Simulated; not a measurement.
Ionisation ladder of samarium, from Sm I to Sm XXII. Each ion is in the ground configuration listed by NIST, and IE = E(next ion) - E(this ion). Method: Dirac Kohn-Sham, PBE, spin-unpolarised, spherical densities, finite nucleus; open shells fill j = l - 1/2 first; Fermi nuclear charge, rms radius 5.0819 fm; computed with a radial shooting solver on a logarithmic mesh with Libxc functionals.

\begin{tabular}{lrrrrrrrrr}
species & configuration & E (hartree) & IE, Delta-SCF (eV) & -e(HOMO) (eV) & HOMO & <r> HOMO (bohr) & IE, NIST (eV) & kind & error (eV) \\ \hline
Sm I & [Xe] 4f6 6s2 & -10433.8862 & 5.941 & 2.564 & 4f5/2 & 1.01 & 5.644 & exp. & +0.297 \\
Sm II & [Xe] 4f6 6s1 & -10433.6679 & 11.077 & 8.408 & 6s1/2 & 3.92 & 11.08 & semi-emp. & -0.001 \\
Sm III & [Xe] 4f6 & -10433.2608 & 23.923 & 15.801 & 4f5/2 & 0.989 & 23.6 & semi-emp. & +0.373 \\
Sm IV & [Xe] 4f5 & -10432.3817 & 42.110 & 32.566 & 4f5/2 & 0.902 & 41.6 & semi-emp. & +0.470 \\
Sm V & [Xe] 4f4 & -10430.8341 & 62.745 & 52.057 & 4f5/2 & 0.844 & 62.7 & semi-emp. & +0.045 \\
Sm VI & [Xe] 4f3 & -10428.5283 & 92.463 & 73.778 & 4f5/2 & 0.799 & 87 & theory & +5.463 \\
Sm VII & [Kr] 4d10 4f4 5s2 5p4 & -10425.1304 & 99.395 & 84.304 & 4f5/2 & 0.815 & 103 & theory & -3.605 \\
Sm VIII & [Kr] 4d10 4f4 5s2 5p3 & -10421.4776 & 114.49 & 101.45 & 4f5/2 & 0.802 & 118 & theory & -3.5 \\
Sm IX & [Kr] 4d10 4f4 5s2 5p2 & -10417.2704 & 135.67 & 119.21 & 4f5/2 & 0.789 & 141 & theory & -5.3 \\
Sm X & [Kr] 4d10 4f4 5s2 5p1 & -10412.2847 & 152.07 & 138.05 & 4f5/2 & 0.777 & 158 & theory & -5.9 \\
Sm XI & [Kr] 4d10 4f4 5s2 & -10406.6962 & 171.00 & 157.47 & 4f5/2 & 0.764 & 179 & theory & -8.0 \\
Sm XII & [Kr] 4d10 4f3 5s2 & -10400.4120 & 199.13 & 184.80 & 4f5/2 & 0.735 & 208 & theory & -8.9 \\
Sm XIII & [Kr] 4d10 4f2 5s2 & -10393.0943 & 228.77 & 213.70 & 4f5/2 & 0.709 & 237 & theory & -8.2 \\
Sm XIV & [Kr] 4d10 4f1 5s2 & -10384.6873 & 257.11 & 244.07 & 4f5/2 & 0.686 & 257 & theory & +0.1 \\
Sm XV & [Kr] 4d10 4f1 5s1 & -10375.2388 & 276.69 & 266.83 & 5s1/2 & 1.14 & 276 & theory & +0.7 \\
Sm XVI & [Kr] 4d10 4f1 & -10365.0707 & 307.20 & 290.72 & 4f5/2 & 0.670 & 306.5 & semi-emp. & +0.7 \\
Sm XVII & [Kr] 4d10 & -10353.7812 & 474.22 & 456.74 & 4d5/2 & 0.624 & 474 & theory & +0.2 \\
Sm XVIII & [Kr] 4d9 & -10336.3541 & 509.63 & 491.81 & 4d5/2 & 0.617 & 506 & theory & +3.6 \\
Sm XIX & [Kr] 4d8 & -10317.6255 & 545.71 & 527.56 & 4d5/2 & 0.609 & 543 & theory & +2.7 \\
Sm XX & [Kr] 4d7 & -10297.5708 & 582.46 & 563.98 & 4d5/2 & 0.601 & 581 & theory & +1.5 \\
Sm XXI & [Kr] 4d6 & -10276.1660 & 619.84 & 601.04 & 4d5/2 & 0.594 & 617 & theory & +2.8 \\
Sm XXII & [Kr] 4d5 & -10253.3873 & 657.85 & 638.74 & 4d5/2 & 0.587 & 658 & theory & -0.1 \\
\end{tabular}

Reference values: NIST Atomic Spectra Database (exp. = measured, semi-emp. = semi-empirical, theory = theoretical value adopted there). Errors are taken from the NIST values before rounding. The ionisation energy per charge of the ion left behind rises most, in proportion, at Sm XVII ([Kr] 4d10), from 19.200 to 27.895 eV. Against the entries that are not theoretical the mean signed error is +1.4 % and the largest +5.3 %. Spin polarisation and multiplet splitting are left out, so open shells lie too high by an amount that depends on their filling.

Beside tabulated values, note that spin-unpolarised runs miss the spin-polarisation part of the exchange energy of open shells.

Run times: 23 timed runs behind this needed 0.13 to 0.25 s of wall time each (median 0.18 s), on one thread (processor not recorded).
